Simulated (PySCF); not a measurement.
Intended: C3H8N, doublet, at a GFN2-xTB geometry, M062X/6-31G in PySCF.

Here is a job for PySCF.
```python
from pyscf import gto, scf, dft

mol = gto.Mole()
mol.atom = '''
C 
C  1 1.534789
C  2 1.537870 1 111.980770
N  2 1.394990 1 116.526210 3 127.617181
H  1 1.087283 2 110.656093 4 -176.028265
H  1 1.088532 5 108.636575 2 120.356845
H  1 1.088926 5 108.633550 6 117.924929
H  2 1.112985 4 105.042764 3 112.961510
H  3 1.086595 2 110.607140 8 54.890665
H  3 1.086976 9 109.185478 2 -120.362583
H  3 1.085534 9 109.617433 10 -118.776992
H  4 1.017395 2 112.172638 8 -98.402073
'''
mol.basis = '6-31g'
mol.verbose = 4
mol.build()

mf = dft.UKS(mol)
mf.xc = 'm062x'
mf.kernel()
```

Output, abridged:

```
Traceback (most recent call last):
  File "input.py", line 20, in <module>
  File "site-packages/pyscf/gto/mole.py", line 2604, in build
  File "site-packages/pyscf/gto/mole.py", line 2392, in nelec
RuntimeError: Electron number 33 and spin 0 are not consistent
Note mol.spin = 2S = Nalpha - Nbeta, not 2S+1
```

**Question.** Find the mistake and give the fix.

**Answer.** spin was left out for an open shell. The program stops before any SCF cycle: `RuntimeError: Electron number 33 and spin 0 are not consistent`. Mend: spin=1.
```diff
 mol.basis = '6-31g'
+mol.spin = 1
 mol.build()
```
The mended run converges to -173.67266 Eh.
